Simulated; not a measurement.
Species: the mendelevium ion Md73+. Configuration: [Ar] 3d10.

All-electron calculation, Dirac Kohn-Sham, relativistic LDA (MacDonald-Vosko exchange, VWN5 correlation), spin-unpolarised, spherical densities, finite nucleus; Fermi nuclear charge, rms radius 5.89 fm (estimated from 0.836 A^(1/3) + 0.57 fm). Program: a radial shooting solver on a logarithmic mesh with Libxc functionals.

Energy parts (eV):
| part | energy |
|---|---|
| total | -829719.50 |
| kinetic | 1100479.43 |
| electron-nucleus | -2036531.54 |
| Hartree | 113423.10 |
| exchange-correlation | -7090.49 |

Orbitals (lengths in bohr, moments of r in powers of bohr; r(max) is where P^2 peaks):
orbital,occ.,eigenvalue (eV),r(max)
1s1/2,2,-149764.4,0.006826
2s1/2,2,-33101.49,0.04201
2p1/2,2,-32271.47,0.02905
2p3/2,4,-26179.33,0.03913
3s1/2,2,-12064.80,0.1180
3p1/2,2,-11693.56,0.1083
3p3/2,4,-10181.65,0.1273
3d3/2,4,-9627.338,0.09659
3d5/2,6,-9329.981,0.1015
4s1/2,0,-6081.845,0.2459
4p1/2,0,-5918.405,0.2392
4p3/2,0,-5365.065,0.2675

The highest occupied level is 3d5/2 at -9330.0 eV. The density falls to 0.001 e/bohr^3 at r = 0.46 bohr.

Cost: the calculation behind this took 0.06 s (wall time) on one thread (processor not recorded).
